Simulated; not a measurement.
C, 6 electrons, occupied as [He] 2s2 2p2.

Method: Dirac Kohn-Sham, BLYP, spin-unpolarised, spherical densities, finite nucleus; open shells are shared between the two j in proportion to 2j + 1; Fermi nuclear charge, rms radius 2.4702 fm; computed with a radial shooting solver on a logarithmic mesh with Libxc functionals.

Energy parts (hartree):
| part | energy |
|---|---|
| total | -37.81760 |
| kinetic | 37.73433 |
| electron-nucleus | -88.13178 |
| Hartree | 17.71318 |
| exchange-correlation | -5.13334 |

Orbitals (lengths in bohr, moments of r in powers of bohr; r(90%) holds 90 % of the orbital's charge):
orbital	occ.	eigenvalue (hartree)	r(90%)	<1/r>
1s1/2	2	-10.06683	0.486	5.649
2s1/2	2	-0.50018	2.52	0.9246
2p1/2	0.666667	-0.19270	3.15	0.7714
2p3/2	1.33333	-0.19237	3.16	0.7707

The highest occupied level is 2p3/2 at -5.235 eV. For comparison, the ionisation energy in NIST's Atomic Spectra Database is 11.260 eV (measured). In exact Kohn-Sham theory the highest level is minus the ionisation energy, but local and semilocal functionals leave it too shallow, through self-interaction and a potential that decays too fast; potentials with the right tail come closer. Summed over all electrons, <r^2> = 14.79 bohr^2, which gives a Langevin (diamagnetic) susceptibility term of -11.7 x 10^-6 cm^3/mol. The density falls to 0.001 e/bohr^3 at r = 3.69 bohr. The electron density at the nucleus is 130.7 e/bohr^3.

Beside tabulated values, note that spin-unpolarised runs miss the spin-polarisation part of the exchange energy of open shells.

Run time: the calculation behind this took 0.06 s (wall time) on one thread (processor not recorded).
